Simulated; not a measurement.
Stepwise reaction of `COB(N)OC` with hydrogen sulfide, as a gas-phase model of exchange steps in deposition or etching. ΔE in kJ/mol; ΔG adds harmonic PBE0-D4 terms to CCSD(T)/CBS, at 1 bar.

Isolated molecules relaxed with PBE0-D4/def2-TZVP; ΔE leaves out vibrations. CCSD(T)/CBS is the MP2 limit (def2-TZVPP, def2-QZVPP) plus CCSD(T) − MP2 in def2-TZVPP, frozen cores. This one scheme is used for every species. Functionals use def2-TZVPP. B3LYP here is the variant with VWN-RPA as its local correlation; programs differ in this. One conformer a species, not always the lowest.

| step | reaction | PBE-D4 | B3LYP-D4 | ωB97M-V | CCSD(T)/CBS | ΔG(400 K) |
| --- | --- | --- | --- | --- | --- | --- |
| 1 | `COB(N)OC` + H₂S → `COB(N)S` + CH₃OH | 50.2 | 62.9 | 63.5 | 60.9 | 61.8 |

Task: Give the row of step 2, `COB(N)S` + H₂S → `NB(S)S` + CH₃OH. (Estimate.)

Result: Computed: 
```
step                            reaction  PBE-D4  B3LYP-D4  ωB97M-V  CCSD(T)/CBS  ΔG(400 K)
   2  `COB(N)S` + H₂S → `NB(S)S` + CH₃OH    45.0      55.6     55.5         51.8       54.6
```

Task: By hand: ΔE of the 2 steps together at CCSD(T)/CBS.

Result: (60.9) + (51.8) = 112.7 kJ/mol, or 56.3 kJ/mol a step.

In ΔE each step is lower than the one before. All are uphill at CCSD(T)/CBS. ΔG lies between 54.6 and 61.8 kJ/mol a step. PBE-D4 differs from CCSD(T)/CBS by -10.7 to -6.8 kJ/mol a step. Isolated molecules leave out the surface, adducts and barriers. Largest T1 diagnostic: 0.012.

Wall times of runs on species here (3 to 14 atoms): PBE-D4/def2-TZVPP single point (5 runs), 0.2 to 2.7 s each; PBE0-D4/def2-TZVP vibrational analysis (5 runs), 2.9 s to 2.3 min each. They ran on 2 to 8 threads of AMD EPYC 7R13 or Arm Neoverse V1 (where recorded). Some hosts were shared, and the program was a development build.
